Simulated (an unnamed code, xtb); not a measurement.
Molecule: GeF2 (charge 0, singlet). SMILES: [F][Ge][F]

Atoms: Ge1, F2, F3. Bonds: Ge1-F2, Ge1-F3.

Optimised bond lengths (Å) and angles (degrees) at several levels: GFN-FF with xtb; HF/def2-TZVP with the unnamed code; SVWN5/def2-TZVP with the unnamed code; PBE/def2-TZVP with the unnamed code; r2SCAN/def2-TZVP with the unnamed code; wB97X-V/def2-TZVP with the unnamed code; MP2/def2-TZVP with the unnamed code.

```
coordinate  GFN-FF  HF/def2-TZVP  SVWN5/def2-TZVP  PBE/def2-TZVP  r2SCAN/def2-TZVP  wB97X-V/def2-TZVP  MP2/def2-TZVP
----------  ------  ------------  ---------------  -------------  ----------------  -----------------  -------------
Ge1-F2       1.698         1.716            1.742          1.772             1.745              1.745          1.746
F2-Ge1-F3     96.7          96.3             97.1           97.9              96.8               96.9           97.6
```
